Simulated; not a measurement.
Question: The meitnerium ion Mt0.5+, 108.5 electrons, occupied as [Rn] 5f14 7s2 6d(up 3.25, down 3.25) (fractional occupations, a model configuration). Method: scalar-relativistic Kohn-Sham, SCAN, spin-polarised, spherical densities, finite nucleus; meta-GGA in the generalised Kohn-Sham scheme; Fermi nuclear charge, rms radius 6.02 fm (estimated from 0.836 A^(1/3) + 0.57 fm); computed with a radial shooting solver on a logarithmic mesh with Libxc functionals. Some entries of the table are withheld. Estimate them.

orbital  occ.  eigenvalue (eV)  <r> (bohr)
1s          2        -178647.7     0.01033
2s          2        -35928.20     0.04333
2p          6        -27512.88     0.04306
3s          2              (1)      0.1128
3p          6        -7312.643      0.1216
3d         10        -5854.396      0.1120
4s          2        -2699.530      0.2409
4p          6        -1966.215      0.2680
4d         10        -1408.364      0.2769
4f         14        -879.8039      0.2640
5s          2              (2)      0.4795
5p          6        -439.7176      0.5503
5d         10        -239.1016      0.6236
6s          2              (3)       1.003
6p          6              (4)       1.264
5f         14         -55.2936      0.7743
7s          2         -12.5182       2.591
6d        6.5         -10.6659       1.921

Answer: 
(1) 3s eigenvalue (eV): -9572.661
(2) 5s eigenvalue (eV): -680.3194
(3) 6s eigenvalue (eV): -116.0709
(4) 6p eigenvalue (eV): -55.4831

The run behind this took 0.36 s (wall time) on one thread (processor not recorded).
